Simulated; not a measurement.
Values are calculated unless marked as measured or tabulated.
Cf2+, 96 electrons, occupied as [Rn] 5f9 7s1 (not the ground configuration). Level of theory: scalar-relativistic Kohn-Sham, r2SCAN, spin-polarised, spherical densities, finite nucleus; open shells are filled with parallel spins first (spin-orbit coupling, left out, can overturn this in heavy ions); meta-GGA in the generalised Kohn-Sham scheme; Fermi nuclear charge, rms radius 5.84 fm (estimated from 0.836 A^(1/3) + 0.57 fm) (a radial shooting solver on a logarithmic mesh with Libxc functionals).

Unscreened Slater integrals over Kohn-Sham orbitals (hartree). They are taken over the spin-up orbitals.

\begin{tabular}{lr}
integral & value \\ \hline
F0(7s,7s) & 0.28297 \\
F0(7s,5f) & 0.35540 \\
G3(7s,5f) & 0.020756 \\
F0(7s,6p) & 0.34176 \\
G1(7s,6p) & 0.037108 \\
F0(7s,6s) & 0.35063 \\
G0(7s,6s) & 0.015139 \\
F0(5f,5f) & 0.81570 \\
F2(5f,5f) & 0.40475 \\
F4(5f,5f) & 0.26418 \\
F6(5f,5f) & 0.19394 \\
F0(5f,6p) & 0.63961 \\
F2(5f,6p) & 0.27979 \\
G2(5f,6p) & 0.17897 \\
G4(5f,6p) & 0.13292 \\
F0(5f,6s) & 0.74017 \\
G3(5f,6s) & 0.22777 \\
F0(6p,6p) & 0.56323 \\
F2(6p,6p) & 0.30765 \\
F0(6p,6s) & 0.61697 \\
G1(6p,6s) & 0.37978 \\
F0(6s,6s) & 0.69786 \\
\end{tabular}

Derived for the open shells (J is the average intra-shell exchange parameter used in DFT+U). 5f: F4/F2 = 0.653, F6/F2 = 0.479, J = (286 F2 + 195 F4 + 250 F6)/6435 = 0.03353 hartree.

The calculation behind this took 0.41 s of wall time on one thread (processor not recorded).
